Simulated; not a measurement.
Charge is removed step by step from the 6p (averaged over the sub-levels emptied) level of the actinium ion Ac+, starting from [Rn] 7s2. Method: Dirac Kohn-Sham, PBE, spin-unpolarised, spherical densities, finite nucleus; Fermi nuclear charge, rms radius 5.6697 fm; computed with a radial shooting solver on a logarithmic mesh with Libxc functionals.

removed (e)  E - E(0) (eV)  eigenvalue (eV)  E minus straight line (eV)
0                    0.000          -27.494                       0.000
0.125                3.512          -28.694                      -0.539
0.25                 7.174          -29.908                      -0.927
0.375               10.989          -31.134                      -1.163
0.5                 14.958          -32.374                      -1.245
0.625               19.083          -33.625                      -1.170
0.75                23.365          -34.887                      -0.939
0.875               27.805          -36.161                      -0.550
1                   32.405          -37.445                       0.000

Removing the whole electron costs 32.405 eV by Delta-SCF, against 27.494 eV from minus the eigenvalue at the starting occupation. Slater's transition state (half an electron removed) gives 32.374 eV. Integrating minus the eigenvalue over the occupation (Janak's theorem) gives 32.405 eV. The mean slope of the eigenvalue, de/dn, is 9.95 eV per electron.

Time and hardware: 9 timed runs behind this needed 0.17 to 0.18 s of wall time each (median 0.17 s), on one thread (processor not recorded).
